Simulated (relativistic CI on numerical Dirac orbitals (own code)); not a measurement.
**What each ingredient does to the levels of Bh X**

Base calculation: Dirac-Coulomb-Breit CI, separate exchange-only KLI orbitals for each configuration, QED by a radiative potential, unscaled Slater integrals.

CI space (outside the closed core [Xe] 4f14): 5d10 5f12 6s2 6p6, 5d10 5f13 6s2 6p5, 5d10 5f12 6s2 6p5 6d, 5d10 5f11 6s2 6p6 6d, 5d10 5f13 6s 6p6, 5d10 5f12 6s 6p6 6d, 5d10 5f11 6s2 6p6 7s, 5d10 5f12 6s2 6p5 7s, 5d10 5f11 6s2 6p6 5g, 5d10 5f12 6s2 6p5 6g, 5d10 5f12 6s 6p6 6f, 5d9 5f13 6s2 6p6, 5d10 5f11 6s2 6p6 7d, 5d10 5f11 6s2 6p6 8s, 5d10 5f12 6s2 6p5 8s, 5d10 5f13 6p6 6d, 5d10 5f13 6p6 7s, 5d10 5f14 6p6, 5d10 5f14 6p5 6d. Double excitations out of closed p, d and f shells are left out; levels of such configurations are missing from the list, as are those of other unlisted configurations, and high levels can miss mixing partners.

Variants: (1) P86 correlation estimate; (2) configuration mixing switched off; (3) only the first 3 configurations. Shifts of the energy above 5d10 5f13 6s2 6p5 3F_4, in cm⁻¹, for the lowest level and the first level of each name with at least 55 % of one term (blank where a level changes its place among those of its configuration and J or its character, or is not in the variant):

| Level | Base | Δ(1) | Δ(2) | Δ(3) |
| --- | --- | --- | --- | --- |
| 5d10 5f13 6s2 6p5 3F_4 | 0.0 | 0.0 | 0.0 | 0.0 |
| 5d10 5f13 6s2 6p5 3G_5 | 4019.8 | -25.0 | -805.3 | -65.4 |
| 5d10 5f13 6s2 6p5 1D_2 | 19181.0 | +0.9 | +57.6 | +18.4 |
| 5d10 5f13 6s2 6p5 3F_3 | 29781.0 | -14.6 | -396.4 | +32.8 |
| 5d10 5f13 6s2 6p5 3D_1 | 46872.2 | -24.5 | -721.6 | +18.3 |
| 5d10 5f12 6s2 6p6 3H_6 | 49543.0 | +1939.7 | -1011.4 | -271.5 |
| 5d10 5f12 6s2 6p6 3F_4 | 57155.0 | +1743.4 | -3040.7 | -204.6 |
| 5d10 5f12 6s2 6p6 3H_5 | 80559.1 | +1939.7 | -1013.2 | -273.1 |
| 5d10 5f12 6s2 6p6 3F_3 | 88308.6 | +1927.4 | -1056.7 | -162.5 |
| 5d10 5f12 6s2 6p6 3P_0 | 100765.5 | +1941.7 | -344.0 | +396.0 |
| 5d10 5f12 6s2 6p6 3P_2 | 104487.0 | +1936.8 | -665.2 | +60.3 |
| 5d10 5f12 6s2 6p6 1I_6 | 110921.4 | +1941.0 | -687.5 | +52.5 |
| 5d10 5f12 6s2 6p6 3P_1 | 115759.5 | +1941.8 | -498.0 | +242.1 |
| 5d10 5f12 6s2 6p6 3H_4 | 116763.5 | +1929.5 | -829.5 | -262.0 |

At this charge transitions that keep the count of f electrons are usually good to a few per cent. Terms inside the open d or f shell come out 10 to 20 % too wide with unscaled integrals. Levels and lines within the n = 5 or 6 shells can be off by up to 10 % or somewhat more, and those that change n by about 2 %, since core polarisation is missing. Levels that differ in their count of f electrons can be misplaced by several ten thousand cm⁻¹, since the correlation energy of f electrons is missing or only estimated; rates across such gaps can be off by orders of magnitude. The computed lowest level isn't the tabulated ground level, which NIST ASD gives as 5f12 3H6; for such ions that label comes from theory and may be the wrong one.

Ionisation energy from one configuration of each of the two ions, the ground ones as tabulated or assumed: base 175.219 eV; P86 correlation estimate 177.085 eV. The NIST ASD value (theoretical) is 178 ± 2.2 eV.

LS names give the leading component of a level, which can be under half, so a name can repeat, a term be missing and a line seem to break the LS rules.

Time and hardware: 4 timed runs behind this took 1.1 to 6.3 s of wall time each, on one thread of Arm Neoverse V1. The hosts were shared with other jobs, which can slow a run.
